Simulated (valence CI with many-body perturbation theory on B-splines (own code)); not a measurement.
## Sg⁵⁶⁺: fill in the table

Level of theory: configuration interaction combined with many-body perturbation theory (CI+MBPT): four valence electrons over a frozen Dirac-Fock core [Kr] 4d10, radial functions for each j: 8 s, 8 p, 9 d, 9 f, 6 g, 3 h, 2 i, with the one-electron correlation potential Σ1, the two-electron term Σ2, the three-electron term Σ3, Breit, model QED; selected CI, second order for the rest, scaled by the run's own slope (own B-spline code, finite nucleus).

The last digits are not significant, and no measured levels were compared; by estimate large intervals hold to a few tenths of a per cent, small ones and those within an open d or f shell to about a per cent. Core correlation moves these levels by up to 14000 cm⁻¹, and in measured spectra 5 to 20 % of such shifts remained as error; rates that hang on mixing are uncertain with them. Only levels of the ground parity were solved; by the run's estimate the other parity begins above the list, which can be wrong where configurations are misplaced. The start configuration was taken from a lighter ion of the sequence.

| Level | E (cm⁻¹) |
| --- | --- |
| (4f5/2^4) J=4 | 0 |
| (4f5/2^4) J=2 | 54512 |
| (4f5/2^4) J=0 | ? |
| (4f5/2^3 4f7/2) J=5 [a] | 224900 |
| (4f5/2^3 4f7/2) J=4 [a] | 255860 |
| (4f5/2^3 4f7/2) J=1 [a] | ? |
| (4f5/2^3 4f7/2) J=6 [a] | 274930 |
| (4f5/2^3 4f7/2) J=7 | 282220 |
| (4f5/2^3 4f7/2) J=3 [a] | 284760 |
| (4f5/2^3 4f7/2) J=8 | 287080 |
| (4f5/2^3 4f7/2) J=2 [a] | 288680 |
| (4f5/2^3 4f7/2) J=3 [b] | 296170 |
| (4f5/2^3 4f7/2) J=2 [b] | 309900 |
| (4f5/2^3 4f7/2) J=5 [b] | ? |
| (4f5/2^3 4f7/2) J=4 [b] | 363850 |
| (4f5/2^3 4f7/2) J=1 [b] | ? |
| (4f5/2^3 4f7/2) J=4 [c] | 415560 |
| (4f5/2^3 4f7/2) J=6 [b] | ? |
| (4f5/2^3 4f7/2) J=5 [c] | ? |
| (4f5/2^3 4f7/2) J=3 [c] | 447940 |

Levels are named by their leading jj configuration (3d3/2^4 stands for four electrons in 3d with j = 3/2), which in mixed levels can hold well under half, so a name can repeat and another be missing. Letters in brackets count levels of one name in rising energy.

Task: The levels stand in rising order. What does the calculation give for the missing energies?

Result: (4f5/2^4) J=0 175050; (4f5/2^3 4f7/2) J=1 [a] 269800; (4f5/2^3 4f7/2) J=5 [b] 330790; (4f5/2^3 4f7/2) J=1 [b] 389620; (4f5/2^3 4f7/2) J=6 [b] 417700; (4f5/2^3 4f7/2) J=5 [c] 446570.

Time and hardware: the calculation behind this took 4.4 min (wall time) on one thread of Intel Xeon at 2.3 GHz. The host was shared with other jobs, which can slow a run.
